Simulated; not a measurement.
The numbers below are computed, except where a source is named.
Pa, 91 electrons, occupied as [Rn] 5f3 6d1 7s1 (not the ground configuration).

Level of theory: scalar-relativistic Kohn-Sham, PBE, spin-polarised, spherical densities, point nucleus; open shells are filled with parallel spins first (spin-orbit coupling, left out, can overturn this in heavy ions) (a radial shooting solver on a logarithmic mesh with Libxc functionals).

Energy parts (eV):
| part | energy |
|---|---|
| total | -740309.56 |
| kinetic | 867859.67 |
| electron-nucleus | -1872023.44 |
| Hartree | 276451.74 |
| exchange-correlation | -12597.53 |

Orbitals (lengths in bohr, moments of r in powers of bohr):
orbital,occ.,eigenvalue (eV),<r^4>,<r^2>
1s up,1,-113050.9,2.068e-07,0.0002694
1s down,1,-113050.9,2.068e-07,0.0002694
2s up,1,-21045.40,0.00002849,0.004033
2s down,1,-21045.39,0.00002849,0.004033
2p up,3,-17536.59,0.00002574,0.003591
2p down,3,-17536.58,0.00002574,0.003591
3s up,1,-5289.679,0.001007,0.02584
3s down,1,-5289.487,0.001007,0.02584
3p up,3,-4313.409,0.001194,0.02763
3p down,3,-4313.210,0.001194,0.02763
3d up,5,-3455.089,0.0009210,0.02299
3d down,5,-3454.932,0.0009209,0.02299
4s up,1,-1334.585,0.02050,0.1197
4s down,1,-1334.449,0.02050,0.1197
4p up,3,-1015.709,0.02841,0.1395
4p down,3,-1015.596,0.02840,0.1395
4d up,5,-690.8162,0.03592,0.1526
4d down,5,-690.6934,0.03591,0.1526
4f up,7,-344.6792,0.04258,0.1539
4f down,7,-344.4875,0.04251,0.1539
5s up,1,-290.7245,0.3800,0.5203
5s down,1,-290.0568,0.3781,0.5191
5p up,3,-193.1732,0.6306,0.6637
5p down,3,-192.2552,0.6263,0.6615
5d up,5,-89.6605,1.347,0.9405
5d down,5,-88.4319,1.334,0.9360
5f up,3,-0.1801,251.7,5.846
6s up,1,-43.3609,9.714,2.592
6s down,1,-41.7097,9.714,2.592
6p up,3,-20.6487,25.34,4.077
6p down,3,-19.0365,25.36,4.076
6d up,1,-1.8731,562.4,16.36
7s up,1,-3.9964,659.0,20.53

The highest occupied level is 5f up at -0.180 eV. The density falls to 0.001 e/bohr^3 at r = 5.21 bohr. Spin moment in Bohr magnetons: 5.

Cost: the run behind this took 0.73 s on one thread (processor not recorded).
